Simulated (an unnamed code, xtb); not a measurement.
**C3H9GeNO2: 3 structures ranked**

3 gas-phase structures of C3H9GeNO2, from a drawn sample of its isomers (lower ones may exist). Each was relaxed with GFN2-xTB; where two conformers were screened, the lower at r2SCAN-D4/def2-SVP is listed:

A. `C[C@H](OC=O)[GeH2][NH2]`, a singlet
B. `C[NH][GeH]1[O]CC[O]1`, a singlet
C. `C[O][GeH2][CH2]C(N)=O`, a singlet

**Question.** Which do you expect lowest at r2SCAN-D4/def2-SVP, and how would the others follow?

**Answer.** Calculated order at r2SCAN-D4/def2-SVP: C (0.0), B (0.5), A (12.9) kcal/mol. Less than 1 kcal/mol parts C and B, so the order within that pair means little. CCSD(T)/def2-SVP + ΔMP2/def2-TZVPP after further relaxation puts B lowest instead.

Energies above the lowest of each column, in kcal/mol; the last columns are at PBE0-D3(BJ)/def2-SVP geometries (a dash: not run or not comparable):

```
structure  GFN2-xTB  HF/STO-3G  r2SCAN-D4/def2-SVP  PBE0-D3(BJ)/def2-SVP  CCSD(T)/def2-SVP + ΔMP2/def2-TZVPP
        C      12.3       44.7                 0.0                   0.0                                 4.5
        B       0.0        0.0                 0.5                   1.9                                 0.0
        A      23.4       40.5                12.9                  15.5                                   –
```

CCSD(T)/def2-SVP + ΔMP2/def2-TZVPP puts B lowest of those it was run on; r2SCAN-D4/def2-SVP picks C, PBE0-D3(BJ)/def2-SVP picks C. CCSD(T)/def2-SVP + ΔMP2/def2-TZVPP orders those it was run on as B (0.0), C (4.5) kcal/mol. Some further structures that were screened fall inside this span and aren't listed. Flexible structures stand in one conformer each, not always the lowest. Frequencies (GFN2-xTB) were run for B, C alone. The ΔMP2 step shifts differences by up to 4.8 kcal/mol, which makes them less sure. ΔMP2 is the change of the MP2 energy from the smaller to the larger basis.

Programs: unnamed code, xtb 6.7.1.

Wall times with 16 atoms in the input: unnamed code (12 runs), 0.24 to 53 s each. They ran on 4 threads of Arm Neoverse V2. The times give a sense of scale. The hosts were shared, and the unnamed code was a development build.
